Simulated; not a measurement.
Nb(NEt)Cl3 (C₂H₅Cl₃NNb). Total charge 0; triplet. Geometry B3LYP-D4/def2-SVP; atoms count from 1.

Cartesian coordinates in Å:
```
Nb 1.5147 -1.5018 0.4642
N 0.6805 0.2089 0.2186
C -0.1236 1.3286 -0.0263
C -1.5322 0.8503 -0.4728
H -0.2333 1.9436 0.8886
H 0.3074 1.9580 -0.8295
H -2.1592 1.7344 -0.6626
H -1.4611 0.2534 -1.3932
H -1.9973 0.2392 0.3137
Cl 3.6889 -1.8802 1.1801
Cl 1.2457 -2.5347 -1.6076
Cl 0.0695 -2.5997 1.9267
```

In the def2 sets Nb takes a core potential; there is no spin–orbit coupling. At PBE0-D4/def2-TZVP a singlet of charge 0 lies 2.77 eV below the triplet, each at its own geometry.

(1) Estimate the Mulliken populations from the PBE0/def2-TZVP orbitals of the program.

(2) Where does the spin sit?

(3) And the Mayer bond orders between heavy atoms (over 0.3)?

Answers

(1) 
| atom | charge (e) | spin (α − β) | d electrons |
| --- | --- | --- | --- |
| Nb1 | 1.29 | 0.94 | 3.05 |
| N2 | -0.40 | 0.85 | – |
| C3 | -0.09 | -0.05 | – |
| C4 | -0.37 | 0.08 | – |
| H5 | 0.13 | 0.02 | – |
| H6 | 0.13 | 0.02 | – |
| H7 | 0.14 | 0.02 | – |
| H8 | 0.15 | 0.00 | – |
| H9 | 0.15 | 0.00 | – |
| Cl10 | -0.38 | 0.04 | – |
| Cl11 | -0.38 | 0.04 | – |
| Cl12 | -0.38 | 0.05 | – |
Mulliken values depend strongly on the basis.

(2) Summed by element: Nb 0.94, N 0.85, C 0.03, H 0.05, Cl 0.13, of 2 unpaired in all. Largest on single atoms: Nb1 0.94, N2 0.85, C4 0.08.

(3) Nb1–N2 1.17 (1.92 Å); Nb1–Cl10 1.03 (2.32 Å); Nb1–Cl11 1.03 (2.33 Å); Nb1–Cl12 1.03 (2.33 Å); N2–C3 1.04 (1.40 Å); C3–C4 0.95 (1.55 Å).
